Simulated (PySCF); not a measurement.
Positional isomers: quinoline silyl+boryl. All species are isolated molecules in the gas phase. One relaxed conformer stands for each flexible species; it need not be the lowest. Strings in code marks are SMILES.

The four lowest singlet excitations (Tamm–Dancoff). All values below come from PBE-D3(BJ)/def2-TZVP // PBE-D3(BJ)/def2-SVP (PySCF 2.14.0). Excitations are Tamm–Dancoff values on a coarser integration grid. The basis has no diffuse functions, so Rydberg states are missing or too high.

```csv
state,energy (eV),wavelength (nm),oscillator strength
S1,2.95,420,0.000
S2,3.38,367,0.021
S3,3.72,333,0.001
S4,3.98,311,0.039
```

### Question
Which member gives these states?
A) `Bc1cc2ncccc2cc1[SiH3]`
B) `Bc1ccc([SiH3])c2cccnc12`
C) `Bc1cc([SiH3])cc2ncccc12`
D) `Bc1c([SiH3])ccc2cccnc12`

### Answer
A, `Bc1cc2ncccc2cc1[SiH3]`
